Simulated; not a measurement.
Program: an electronic-structure code. Geometries: PBE0-D4/def2-TZVP. ΔE: electronic, gas phase. CCSD(T)/CBS adds triple-zeta CCSD(T) − MP2 to the extrapolated MP2 energy (def2 sets, frozen cores). This one scheme is used for every species. Functionals use def2-TZVPP. Each species was taken in one conformer, which may not be the lowest.

`CBC1[SiH2][SiH2]1` + `[SiH3]N[SiH3]` → `CBN([SiH3])[SiH3]` + `C1[SiH2][SiH2]1`  (ligand exchange at a B–C bond)

`CBC1[SiH2][SiH2]1`:

```xyz
14

C    -0.083    2.150   -0.875
B     0.217    0.642   -0.595
C    -0.511   -0.216    0.430
Si    0.861   -1.186    1.374
Si   -0.587   -2.049   -0.078
H    -0.417    2.259   -1.915
H     0.834    2.747   -0.810
H    -0.840    2.595   -0.226
H     1.098    0.114   -1.235
H    -1.321    0.232    1.003
H     0.567   -1.359    2.816
H     2.260   -0.776    1.125
H    -0.342   -2.361   -1.503
H    -1.736   -2.792    0.489
```

`[SiH3]N[SiH3]`:

```xyz
10

Si    0.343    0.685   -1.360
N     0.522   -0.357    0.003
Si   -0.522   -0.554    1.363
H    -0.781    1.607   -1.068
H     0.044   -0.061   -2.615
H     1.588    1.465   -1.601
H     1.321   -0.977   -0.025
H    -1.536    0.527    1.303
H     0.241   -0.462    2.637
H    -1.219   -1.871    1.362
```

`CBN([SiH3])[SiH3]`:

```xyz
15

C     1.295    1.523    1.076
B    -0.012    1.072    0.346
N    -0.286   -0.212   -0.196
Si   -1.858   -0.343   -0.965
Si    0.741   -1.626   -0.177
H     2.079    0.771    1.170
H     1.713    2.394    0.558
H     1.042    1.883    2.079
H    -0.895    1.890    0.217
H    -2.949   -0.127    0.016
H    -1.967   -1.722   -1.517
H    -1.988    0.634   -2.074
H     1.978   -1.369    0.595
H     1.100   -2.008   -1.568
H     0.006   -2.760    0.440
```

`C1[SiH2][SiH2]1`:

```xyz
9

C     0.775    0.473    0.391
Si    0.141   -0.391   -1.176
Si   -0.989   -0.126    0.749
H     1.583   -0.015    0.932
H     0.931    1.548    0.334
H     0.797   -1.672   -1.527
H    -0.100    0.479   -2.350
H    -2.018    0.928    0.912
H    -1.120   -1.223    1.736
```

Task: Is it downhill or uphill in electronic energy at CCSD(T)/CBS, and by how much? (Estimate.)

Result: The calculation gave: Downhill: ΔE = -60.6 kJ/mol.

Task: What do these levels give: revPBE-D4, r2SCAN-D4, r2SCANh-D4, ωB97X-V, CCSD/def2-TZVPP, CCSD/CBS(def2)? (An estimate is asked.)

Result: the program gave: revPBE-D4 -60.8, r2SCAN-D4 -60.2, r2SCANh-D4 -59.9, ωB97X-V -61.5, CCSD/def2-TZVPP -62.6, CCSD/CBS(def2) -60.5 kJ/mol.

Largest T1 diagnostic among the species: 0.013.

Leaving LDA and LC-ωPBE aside and taking each functional with its dispersion term where it has one, the values, not all of them listed here, spread over 7.6 kJ/mol, from BLYP-D4 to B97M-V. LDA lies −5.0 kJ/mol from PBE without D4. At CCSD(T), def2-SVP lies −11.3 kJ/mol from the extrapolated value and def2-TZVPP −2.1 kJ/mol.

Wall times of runs on species here (9 to 15 atoms): revPBE-D4/def2-TZVPP single point (4 runs), 1.9 to 8.6 s each on 2 to 4 threads, plus one NVIDIA H100 GPU for one of the runs; PBE-D4/def2-TZVPP single point (4 runs), 2.3 to 7 s each on 2 to 4 threads, plus one NVIDIA H100 GPU for one of the runs; CCSD(T)/def2-SVP single point (4 runs), 1.9 to 16 s each on 2 to 4 threads; r2SCANh-D4/def2-TZVPP single point (4 runs), 6.5 to 8.5 s each on 2 to 4 threads, plus one NVIDIA H100 GPU for one of the runs; CCSD(T)/def2-TZVPP single point (4 runs), 13 s to 12 min each on 2 to 4 threads, plus one NVIDIA H100 GPU for 2 of the runs; PBE0-D4/def2-TZVP vibrational analysis (4 runs), 73 s to 3.6 min each on 2 to 4 threads, plus one NVIDIA H100 GPU for one of the runs. They ran on various AMD EPYC and Arm Neoverse processors (where recorded). Some hosts and some GPUs were shared with other jobs. The program was a development build.
